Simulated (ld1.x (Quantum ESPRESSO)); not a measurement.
**Cutoff test, Au (Z = 79), ultrasoft**

```json
{
  "Element": "gold (Au)",
  "Generator": "ld1.x (Quantum ESPRESSO) 7.5",
  "Type": "ultrasoft",
  "Functional": "PBE",
  "Relativity": "fully relativistic",
  "Frozen core": "[Xe] 4f14",
  "Valence charge": "11",
  "Reference configuration": "5d10 6s1 6p0",
  "Partial waves": "6s (bound): rcut 2.00, rcutus 2.25 bohr; 6s channel at 0.35 Ry: rcut 2.00, rcutus 2.25 bohr; 6p (bound, empty): rcut 2.80, rcutus 3.55 bohr; 6p channel at 0.45 Ry: rcut 2.80, rcutus 3.55 bohr; 5d (bound): rcut 2.05, rcutus 2.50 bohr; 5d channel at 4.4 Ry: rcut 2.05, rcutus 2.50 bohr",
  "Local potential": "all-electron potential smoothed inside 2.65 bohr (lloc = -1)",
  "Core correction": "a·sin(br)/r model core, default radius (core density twice the valence density)",
  "Augmentation charge": "PSQ, inside the norm-conserving radii"
}
```

Open shells are filled in proportion to 2j + 1 (rel_dist='average').

The pseudo-atom Hamiltonian at the reference potential is diagonalised in spherical Bessel functions j_l(qr) that vanish at 20 bohr, with q² up to the cutoff. All-electron valence levels (Ry): 6s -0.4248, 6p1/2 -0.0849, 6p3/2 -0.0488, 5d3/2 -0.5760, 5d5/2 -0.4639.

Question: How do the lowest levels (Ry) of each channel move with the cutoff, and are there ghosts?

Answer:

| cutoff (Ry) | s #1 | s #2 | p1/2 #1 | p1/2 #2 | p3/2 #1 | p3/2 #2 | d3/2 #1 | d5/2 #1 | f #1 | f #2 | Σ f·Δε (mRy) |
| --- | --- | --- | --- | --- | --- | --- | --- | --- | --- | --- | --- |
| 8 | -0.4245 | 0.0100 | -0.0849 | 0.0523 | -0.0487 | 0.0601 | -0.2020 | -0.1260 | 0.1148 | 0.2430 | 3523.8 |
| 12 | -0.4247 | 0.0100 | -0.0849 | 0.0523 | -0.0487 | 0.0601 | -0.5539 | -0.4430 | 0.1148 | 0.2430 | 213.9 |
| 18 | -0.4248 | 0.0100 | -0.0849 | 0.0523 | -0.0487 | 0.0601 | -0.5755 | -0.4634 | 0.1148 | 0.2430 | 4.5 |
| 21 | -0.4248 | 0.0100 | -0.0849 | 0.0523 | -0.0487 | 0.0601 | -0.5756 | -0.4635 | 0.1148 | 0.2430 | 4.2 |
| 30 | -0.4248 | 0.0100 | -0.0849 | 0.0523 | -0.0487 | 0.0601 | -0.5759 | -0.4638 | 0.1148 | 0.2430 | 0.6 |
| 40 | -0.4249 | 0.0100 | -0.0849 | 0.0523 | -0.0487 | 0.0601 | -0.5760 | -0.4638 | 0.1148 | 0.2430 | 0.3 |
| 400 | -0.4249 | 0.0100 | -0.0849 | 0.0523 | -0.0487 | 0.0601 | -0.5760 | -0.4639 | 0.1148 | 0.2430 | 0.0 |

Result: no extra level below or beside the all-electron valence levels (s, p1/2, p3/2, d3/2, d5/2, f tested); 10 mRy is reached at 18 Ry and 1 mRy at 30 Ry.

Its largest configuration-test error is -318 meV.

Run time: the run behind this needed 3.8 s of wall time on one thread (processor not recorded).
